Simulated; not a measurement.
Cost and result for the atomization energy of `[SiH3][CH2][GaH][SH]` (11 atoms, 10 bonds).

Z-matrix (Å, degrees):
```
Si
C 1 1.867
H 1 1.488 2 109.9
H 1 1.489 2 112.0 3 120.4
H 1 1.489 2 110.5 3 -119.0
Ga 2 1.963 1 113.1 3 63.3
H 2 1.095 1 108.4 3 -56.5
H 2 1.093 1 110.0 3 -174.4
S 6 2.205 2 118.1 1 -66.5
H 6 1.561 2 126.5 1 112.7
H 9 1.344 6 94.8 2 1.3
```

Total charge 0; spin multiplicity 1. Correlated methods include outer-core shells of Ga, which these sets cover unevenly. Scalar relativity is left out up to krypton. The geometry is a stationary point of PBE0-D4/def2-TZVP. It is one conformer, not always the lowest. Program: an electronic-structure code. All runs use 4 threads of an Arm Neoverse V2 on a shared host. Times are those of one run each, without the atoms' runs, and a repeat can differ threefold. Electronic energies, without spin–orbit coupling; frozen cores. CCSD(T)/CBS adds CCSD(T) − MP2 in def2-TZVPP to the MP2 limit, and its time is that of the two runs behind it. T1 = 0.013. With those shells the extrapolation isn't a true limit. B3LYP takes the VWN-RPA correlation (the form of Gaussian; ORCA's B3LYP/G).

CCSD(T)/CBS is a level of theory with its own doubt, some kJ/mol a heavy atom from the limit and from the frozen cores, so smaller differences don't rank the functionals.

```
                             level  functions  wall time
   PBE-D4/def2-TZVPP (with forces)        261      2.6 s
                PBE0-D4/def2-TZVPP        261      3.6 s
r2SCAN-D4/def2-TZVPP (with forces)        261      5.5 s
 B3LYP-D4/def2-TZVPP (with forces)        261      5.5 s
                 B2PLYP/def2-TZVPP        261        6 s
                ωB97X-V/def2-TZVPP        261        9 s
  ωB97M-V/def2-TZVPP (with forces)        261       13 s
                    MP2/def2-QZVPP        496       23 s
                CCSD(T)/def2-TZVPP        261    2.6 min
                 CCSD(T)/CBS(def2)          –    2.9 min
```

What atomization energy does each give, and how far from CCSD(T)/CBS? (Estimate.)

The calculation gave: 
| level | atomization (kcal/mol) | difference from CCSD(T)/CBS | per bond |
| --- | --- | --- | --- |
| PBE-D4/def2-TZVPP (with forces) | 806.9 | -5.4 | -0.5 |
| PBE0-D4/def2-TZVPP | 804.0 | -8.3 | -0.8 |
| r2SCAN-D4/def2-TZVPP (with forces) | 811.8 | -0.5 | 0.0 |
| B3LYP-D4/def2-TZVPP (with forces) | 804.2 | -8.1 | -0.8 |
| B2PLYP/def2-TZVPP | 796.0 | -16.3 | -1.6 |
| ωB97X-V/def2-TZVPP | 814.8 | 2.5 | 0.3 |
| ωB97M-V/def2-TZVPP (with forces) | 810.1 | -2.2 | -0.2 |
| MP2/def2-QZVPP | 805.4 | -6.9 | -0.7 |
| CCSD(T)/def2-TZVPP | 794.3 | -18.0 | -1.8 |
| CCSD(T)/CBS(def2) | 812.3 | 0.0 | 0.0 |

The D4 term adds +10.5 kcal/mol with B3LYP and +5.6 kcal/mol with PBE0; it sums over pairs of atoms, weighted by their polarisabilities, and B3LYP, whose exchange is more repulsive, gets the larger term. From PBE to PBE0 (25 % exact exchange), in def2-TZVPP and without D4, the atomization energy moves by −2.1 kcal/mol: exact exchange takes away binding that semilocal exchange gives to molecules. In def2-TZVPP, CCSD(T) changes the Hartree–Fock value by +187.3 kcal/mol (the triples alone add +9.5 kcal/mol) and MP2 changes it by +188.0 kcal/mol; breaking electron pairs costs correlation energy, which Hartree–Fock lacks.
